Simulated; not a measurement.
Gas-phase electronic energies from the program, PBE0-D4/def2-TZVP geometries. CBS: MP2 limit from def2 TZ/QZ plus the TZ coupled-cluster correction, frozen cores. Functionals use def2-TZVPP. B3LYP here is the variant with VWN-RPA as its local correlation; programs differ in this. For Br outer-core shells are correlated without core-valence functions, which leaves a few kJ/mol of doubt a bond. Scalar relativity is left out up to krypton. One conformer a species, not always the lowest.

Consider the redistribution: `CCB(F)Cl` + `[CH3][Al]([Br])[Br]` → `CCB(C)F` + `[Cl][Al]([Br])[Br]`.

| level | ΔE (eV) |
| --- | --- |
| B3LYP-D4 | -0.60 |
| revPBE | -0.52 |
| r2SCAN0 | -0.61 |
| CCSD/CBS(def2) | -0.65 |

Task: What does CCSD(T)/CBS give? (An estimate is asked.)

Result: the program gave: -0.62 eV. The listed levels differ from it by 0.02, 0.10, 0.01, -0.03 eV.

Largest T1 diagnostic among the species: 0.011.

From PBE to PBE0 (25 % exact exchange), in def2-TZVPP and without D4, ΔE moves by −0.05 eV. In def2-TZVPP, CCSD(T) changes the Hartree–Fock value by +0.12 eV (the triples alone add +0.03 eV) and MP2 changes it by +0.12 eV.

CCSD(T)/CBS has its own doubt, a few kJ/mol and more with outer-core shells, so smaller differences from it don't rank the levels.

Wall-clock times of runs on species here (4 to 13 atoms): PBE0-D4/def2-TZVPP single point (4 runs), 1.9 to 7 s each; PBE0-D4/def2-TZVP vibrational analysis (4 runs), 88 s to 5 min each. They ran on 2 to 4 threads of Arm Neoverse V2 or Intel Xeon at 2.6 GHz (where recorded). Some hosts were shared, so the times are rough. The program was a development build.
